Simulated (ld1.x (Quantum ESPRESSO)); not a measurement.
Building the RRKJ potential for ruthenium (PBEsol, scalar-relativistic).

ld1.x (Quantum ESPRESSO) 7.5 input, shortened:

```
&input
   title='Ru', zed=44., rel=1, dft='PBESOL', iswitch=3,
   config='[Kr] 4d5 4f-2 5s0 5p0'
 /
 &inputp
   pseudotype=2, tm=.false., lloc=0,
   nlcc=.true., rcore=1.10
 /
4
4P  2  1   6.00   0.00  1.05  1.05  0.0
4D  3  2   5.00   0.00  1.60  1.60  0.0
4F  4  3  -2.00  -0.10  1.55  1.55  0.0
4S  1  0   2.00   0.00  1.30  1.30  0.0
 &test
   configts(1)='4s2 4p6 4d5 5s0 5p0'
 /
```

All-electron outer shells of the reference configuration (PBEsol, scalar-relativistic, ld1.x):

| shell | level (eV) | outermost node (bohr) | outermost maximum (bohr) |
| --- | --- | --- | --- |
| 3d | -308.66 | – | 0.30 |
| 4s | -110.98 | 0.48 | 0.91 |
| 4p | -80.66 | 0.49 | 0.98 |
| 4d | -37.33 | 0.48 | 1.17 |
| 5s | -28.62 | 1.20 | 2.29 |
| 5p | -21.84 | 1.34 | 2.66 |

Task: Does this generation succeed?

Result: No. ld1.x (Quantum ESPRESSO) 7.5 stopped with "compute_phi: phi has nodes before r_c": the RRKJ expansion in Bessel functions gave a pseudo-wave with a node inside its radius. Before that it printed "This function has    1 nodes for 0 < r <    1.042".

The calculation behind this lasted 0.11 s of wall time on one thread (processor not recorded).
